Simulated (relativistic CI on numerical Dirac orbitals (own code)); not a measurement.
## Ac LIV: sensitivity of the levels to the model

Base calculation: Dirac-Coulomb-Breit CI, orbitals from a KLI potential per configuration, QED by a radiative potential, unscaled Slater integrals.

CI space (outside the closed core [Ar] 3d10): 4s²4p⁶, 4s²4p⁵4d, 4s²4p⁵4f, 4s4p⁶4d, 4s4p⁶4f, 4p⁶4d4f, 4s²4p⁵5s, 4p⁶4d², 4p⁵4d³, 4p⁵4d²4f, 4p⁵4d²5s, 4p⁶4f², 4p⁵4d4f², 4p⁵4f³, 4p⁵4f²5s. Double excitations out of closed p, d and f shells are left out; levels of such configurations are missing from the list, as are those of other unlisted configurations, and high levels can miss mixing partners.

Variants: (1) Breit term removed; (2) one mean potential for all configurations. Shifts of the energy above 4s²4p⁶ ¹S0, in eV, for the lowest level and the first level of each name with at least 55 % of one term (blank where a level changes its place among those of its configuration and J or its character, or is not in the variant):

```csv
Level,Base,Δ(1),Δ(2)
4s²4p⁶ ¹S0,0.000,0.000,0.000
4s²4p⁵4d ³P°0,202.515,+0.758,-0.039
4s²4p⁵4d ³P°1,209.800,+0.900,-0.039
4s²4p⁵4d ³F°3,212.496,+0.989,-0.040
4s²4p⁵4d ³F°4,259.296,+1.983,-0.039
4s²4p⁵4d ³D°3,269.767,+1.853,-0.040
4s²4p⁵4d ³F°2,460.717,+3.464,-0.037
4s²4p⁵4f ³D1,507.898,+2.391,-0.237
4s²4p⁵4f ³D2,515.641,+2.579,-0.240
4s²4p⁵4f ³G4,517.431,+2.660,-0.246
4s²4p⁵4f ³G5,529.335,+3.306,-0.250
4s²4p⁵4f ³F4,538.355,+3.176,-0.247
4s²4p⁵4f ¹D2,539.869,+3.010,-0.254
4s4p⁶4d ³D1,624.763,+1.196,-0.010
```

At this charge energies of transitions that change n are usually good to better than 1 %, and those within a shell (Δn = 0) to a few per cent.

Ionisation energy from the two ground configurations alone: base 3264.14 eV; Breit term removed 3267.62 eV. The NIST ASD value (theoretical) is 3264 eV.

LS names give the leading component of a level, which can be under half, so a name can repeat, a term be missing and a line seem to break the LS rules.

Run times: 3 timed runs behind this needed 0.73 to 1.6 s of wall time each, on one thread of Intel Xeon 6975P-C (Granite Rapids). The hosts were shared, so the times are rough.
